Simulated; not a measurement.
Basis-set extrapolation for C$_{2}$H$_{7}$OSi (`[CH2][SiH2]OC`) radical (PBE0-D4/def2-TZVP geometry, frozen core, the Gaussian-basis code of the program). Multiplicity 2, UHF reference.

|  | def2-TZVPP | def2-QZVPP |
| --- | --- | --- |
| HF | -443.678818 | -443.695811 |
| MP2 correlation | -0.677470 | -0.727099 |
| CCSD(T) correlation | -0.750893 | not run |

Energies in hartree. Use E(X) = E(∞) + A·exp(−7.88·√X) for Hartree–Fock and E(X) = E(∞) + B·X^(−2.97) for correlation, with X = 3 and 4, and add CCSD(T) minus MP2 of the smaller set to the MP2 limit.

**Question.** What is the CCSD(T) energy at the basis-set limit?

**Answer.** HF limit: -443.695811 + (-0.016993) × 0.13774 = -443.69815. MP2 limit: -0.727099 + (-0.049629) × 0.74074 = -0.76386. Higher-order term: -0.750893 − (-0.677470) = -0.07342. Total: -444.53543 hartree, 277.6 kJ/mol below CCSD(T)/def2-TZVPP.

Wall times of runs on this molecule (11 atoms): PBE0-D4/def2-TZVPP single point, 1.9 s; CCSD(T)/def2-TZVPP single point, 3.3 min. They ran on 4 threads of Intel Xeon 6985P-C. The hosts were shared, so the times are rough. The program was a development build.
